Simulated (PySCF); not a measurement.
## Computed NMR parameters against published values

Atom-mapped SMILES (the numbers label the heavy atoms): `[CH3:1][O:2][C:3](=[O:4])[CH:5]1[CH2:6][CH2:7]1`; H(Xn) means a hydrogen on atom n. Ha(C6), Ha(C7) are cis to C3 on the ring; Hb(C6), Hb(C7) are trans to C3 on the ring.

Measured values that the calculation should reproduce: δ 13C C5 12.2; C6/C7 7.7; δ 1H H(C5) 1.61 ppm (measured; solution, not stated per compound (mostly CDCl3 or CCl4); Pretsch, Buehlmann, Badertscher, Structure Determination of Organic Compounds, 4th ed. (2009)).

Fast rotation and ring inversion assumed for equivalent nuclei, single conformer, no solvent, non-relativistic Hamiltonian. GIAO PBE0/pcSseg-1 shieldings; coordinates at the GFN2-xTB level; PySCF.

**Question.** What does the calculation give, and how does it compare?

**Answer.** 
Reference values: measured (solution, not stated per compound (mostly CDCl3 or CCl4); Pretsch, Buehlmann, Badertscher, Structure Determination of Organic Compounds, 4th ed. (2009)).
```
atoms  quantity  reference  computed  computed, scaled
   C5     δ 13C       12.2      15.5              12.9
C6/C7     δ 13C        7.7      11.1               8.6
H(C5)      δ 1H       1.61      1.62              1.61
```

Computed shifts are σ(ref) − σ with the named reference compound (TMS for H and C) calculated as an isolated molecule at the same level. The measured values may be among those fitted. Shieldings were converted by linear fits to measured shifts (mostly CDCl3, TMS scale, for H and C): 13C: δ = 179.97 − 0.974σ (rms 2.1 ppm, 958 shifts, 2.3 ppm with the 13 outliers that the fit left out); 1H: δ = 30.01 − 0.943σ (rms 0.17 ppm, 504 shifts, 0.18 ppm with the 4 outliers that the fit left out). Occasional misses reach two or three times the rms, and more in compound classes unlike the fitted ones.

**Question.** How far are the unscaled 13C shifts from the references?

**Answer.** Mean signed difference +3.35 ppm, mean absolute 3.35 ppm over 2 comparisons; the largest is +3.4 ppm at C6/C7 (three-membered-ring carbon).

3 of the 5 published NMR values on file for this molecule are compared.

Cost: the PBE0/pcSseg-1 NMR shielding run behind this (15 atoms in its input) took 14 s of wall time on one thread (processor not recorded).
